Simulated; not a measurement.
Consider the formal exchange of groups at a C–Si bond: `NC(=O)[SiH2]Cl` + propane → `CC(C)C(N)=O` + `[SiH3]Cl`.

Program: an electronic-structure code. Geometries: PBE0-D4/def2-TZVP. ΔE: electronic, gas phase. CBS: MP2 limit from def2 TZ/QZ plus the TZ coupled-cluster correction, frozen cores. This one scheme is used for every species. DFT in def2-TZVPP. B3LYP here is the variant with VWN-RPA as its local correlation; programs differ in this. One conformer a species, not always the lowest.

| level | ΔE (kcal/mol) |
| --- | --- |
| PBE-D4 | 3.7 |
| B3LYP-D4 | 2.5 |
| ωB97X-V | 0.3 |
| r2SCAN | 2.2 |
| SCS-MP2/def2-TZVPP | -0.1 |
| CCSD(T)/def2-TZVPP | -0.2 |
| SCS-MP2/def2-QZVPP | 0.3 |
| MP2/CBS(def2) | 0.7 |

Q: What does CCSD(T)/CBS give? (Estimate.)

A: Computed: +0.7 kcal/mol. The listed levels differ from it by 3.0, 1.8, -0.4, 1.5, -0.8, -0.9, -0.4, 0.0 kcal/mol.

Largest T1 diagnostic among the species: 0.015.

In def2-TZVPP, CCSD(T) changes the Hartree–Fock value by +1.2 kcal/mol (the triples alone add +0.3 kcal/mol) and MP2 changes it by +1.2 kcal/mol. From PBE to PBE0 (25 % exact exchange), in def2-TZVPP and without D4, ΔE moves by −2.0 kcal/mol.

CCSD(T)/CBS has its own doubt, a few kJ/mol and more with outer-core shells, so smaller differences from it don't rank the levels.

Wall-clock times of runs on species here: PBE0-D4/def2-TZVP vibrational analysis (3 runs), 13 s to 1.7 min each. They ran on 2 threads of AMD EPYC 7R13 (where recorded), plus one NVIDIA H100 GPU for one of the runs. Some shared hosts and GPUs; development build.
